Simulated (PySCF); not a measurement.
The multiplicity was assumed; other spin states weren't computed. def2 core potentials replace the inner electrons of Mo. The geometry has D3h symmetry (within 0.05 Å) and had no frequency check at the DFT level, so a distortion to lower symmetry isn't ruled out.

B3LYP has the VWN-RPA correlation part, as in Gaussian. 

# Mo3O9 started as a ring (charge 0, multiplicity 1)

Calculation: B3LYP-D3(BJ)/def2-SVP // r2SCAN-D4/def2-SVP (PySCF).

| Quantity | Value |
|---|---|
| HOMO | -9.81 eV |
| dipole moment | 0.00 D |
| LUMO | -4.54 eV |
| HOMO–LUMO gap | 5.27 eV |
| total energy | -881.6800 Ha |
| cost | very roughly 30 core-minutes |

```xyz
12

Mo     2.0349    -0.0025    -0.0010
Mo    -1.0152     1.7635     0.0018
Mo    -1.0196    -1.7610    -0.0012
O      0.8529     1.4731    -0.0003
O     -1.7022     0.0021    -0.0012
O      0.8494    -1.4752    -0.0013
O      3.0294    -0.0043     1.3540
O      3.0288    -0.0032    -1.3565
O     -1.5102     2.6221     1.3593
O     -1.5126     2.6279    -1.3512
O     -1.5177    -2.6213     1.3541
O     -1.5180    -2.6212    -1.3565
```
Charge 0, spin multiplicity 1.
